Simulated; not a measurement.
Basis-set extrapolation for C₇H₁₄O, SMILES `CCCCCCC=O` (PBE0-D4/def2-TZVP geometry, frozen core). Multiplicity 1, RHF reference.

|  | def2-TZVPP | def2-QZVPP |
| --- | --- | --- |
| HF | -348.222222 | -348.238403 |
| MP2 correlation | -1.436401 | -1.529900 |
| CCSD(T) correlation | -1.569060 | not run |

Energies in hartree. Use E(X) = E(∞) + A·exp(−7.88·√X) for Hartree–Fock and E(X) = E(∞) + B·X^(−2.97) for correlation, with X = 3 and 4, and add CCSD(T) minus MP2 of the smaller set to the MP2 limit.

Q: What is the CCSD(T) energy at the basis-set limit?

A: HF limit: -348.238403 + (-0.016181) × 0.13774 = -348.24063. MP2 limit: -1.529900 + (-0.093499) × 0.74074 = -1.59916. Higher-order term: -1.569060 − (-1.436401) = -0.13266. Total: -349.97245 hartree, 475.7 kJ/mol below CCSD(T)/def2-TZVPP.

Wall times of runs on this molecule (22 atoms): PBE0-D4/def2-QZVPP single point, 3.4 s; PBE0-D4/def2-TZVP relaxation, 34 s. They ran on one NVIDIA H100 GPU, with 2 threads of AMD EPYC 7R13. The hosts and some GPUs were shared, and the program was a development build.
